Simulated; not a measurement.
A set of 12 reactions (group exchange), with CCSD(T)/CBS values in kJ/mol:

```csv
reaction,ΔE
`BB(C)CC` + SiH₄ → `CCB(C)[SiH3]` + BH₃,13.7
`C=C(F)[NH][AlH2]` + `CBC(C)F` → `CB[CH](F)[AlH2]` + `C=C(F)NC`,145.2
`O[Si](O)(S)[TeH]` + `C=CC(C)C` → `CC(C)[TeH]` + `C=C[Si](O)(O)S`,53.8
`BB(C)BCl` + `C=C(F)CCl` → `BB(C)CCl` + `C=C(F)BCl`,-59.0
`N=C(O)[NH][AlH2]` + `CBNC` → `CN[BH][AlH2]` + `CNC(=N)O`,212.6
`[GeH3][c]1ccccc1` + `FCC(F)Br` → `FC[CH](F)[GeH3]` + `Brc1ccccc1`,10.2
`CC(C)BCl` + `CBF` → `CB(F)BCl` + `CCC`,30.7
`C[O][Al]([OH])[SH]` + `CC` → `C[CH2][Al]([SH])[O]C` + H₂O,136.4
`FCc1ccccc1` + `CCN` → `NCCCF` + `c1ccccc1`,2.1
`N[SiH](F)[SiH2]F` + BH₃ → `B[SiH2][SiH](N)F` + H–F,123.3
`C=C([SiH3])CF` + `BN([SiH3])C=C` → `BN(C=C)[SiH2][SiH3]` + `C=CCF`,0.8
`CCCCCCCCO` + `CCCCS` → `CCCCCCCCCCS` + `CCO`,-6.0
```

Computed with an electronic-structure code on PBE0-D4/def2-TZVP structures; ΔE is electronic, products minus reactants. CCSD(T)/CBS is the MP2 limit (def2-TZVPP, def2-QZVPP) plus CCSD(T) − MP2 in def2-TZVPP, frozen cores. This one scheme is used for every species. DFT in def2-TZVPP. B3LYP here is the variant with VWN-RPA as its local correlation; programs differ in this. Elements past krypton have def2 core potentials. For Br, Ge, Te outer-core shells are correlated without core-valence functions, which leaves a few kJ/mol of doubt a bond. Scalar relativity is left out up to krypton. One conformer a species, not always the lowest.

(1) Give the mean, mean absolute and largest difference (level minus CCSD(T)/CBS, kJ/mol) for: PBE-D4, r2SCAN-D4, PBE0-D4, B3LYP-D4, PBE, r2SCAN, B3LYP, MP2/def2-TZVPP, SCS-MP2/def2-TZVPP, CCSD/def2-TZVPP, CCSD(T)/def2-TZVPP, HF/def2-QZVPP, MP2/def2-QZVPP, HF/CBS(def2). (Estimate.)

The largest T1 diagnostic in the set is 0.014, for `N=C(O)[NH][AlH2]` (customary mark 0.02).

CCSD(T)/CBS is a level of theory with its own doubt, and the functionals carry their triple-zeta basis error, so these figures describe this set and don't rank the functionals.

Results:

(1) The calculation gave: 
| level | mean | mean absolute | largest |
| --- | --- | --- | --- |
| PBE-D4 | -6.2 | 10.6 | -28.1 |
| r2SCAN-D4 | 0.2 | 4.4 | -10.5 |
| PBE0-D4 | -3.6 | 7.3 | -16.6 |
| B3LYP-D4 | 0.8 | 2.8 | 4.7 |
| PBE | -5.4 | 10.0 | -25.6 |
| r2SCAN | 0.4 | 4.5 | -10.1 |
| B3LYP | 2.1 | 5.1 | 11.3 |
| MP2/def2-TZVPP | 2.8 | 3.7 | 7.9 |
| SCS-MP2/def2-TZVPP | 3.7 | 4.7 | 15.3 |
| CCSD/def2-TZVPP | 1.8 | 2.5 | 10.2 |
| CCSD(T)/def2-TZVPP | 0.2 | 1.1 | -3.5 |
| HF/def2-QZVPP | 10.7 | 13.3 | 50.8 |
| MP2/def2-QZVPP | 2.8 | 3.8 | 9.0 |
| HF/CBS(def2) | 10.7 | 13.4 | 50.8 |

Wall times of runs on species here (2 to 33 atoms): PBE-D4/def2-TZVPP single point (47 runs), 0.2 to 13 s each on 2 to 11 threads, plus one NVIDIA H100 GPU for 8 of the runs; B3LYP-D4/def2-TZVPP single point (47 runs), 0.25 to 19 s each on 2 to 11 threads, plus one NVIDIA H100 GPU for 8 of the runs; MP2/def2-QZVPP single point (40 runs), 3.2 s to 2.1 min each on 2 to 11 threads, plus one NVIDIA H100 GPU for 8 of the runs; PBE0-D4/def2-TZVP vibrational analysis (30 runs), 0.8 s to 10 min each on 2 to 4 threads, plus one NVIDIA H100 GPU for 4 of the runs. They ran on various AMD EPYC, Arm Neoverse and Intel Xeon processors (where recorded). Some hosts and some GPUs were shared with other jobs. The program was a development build.
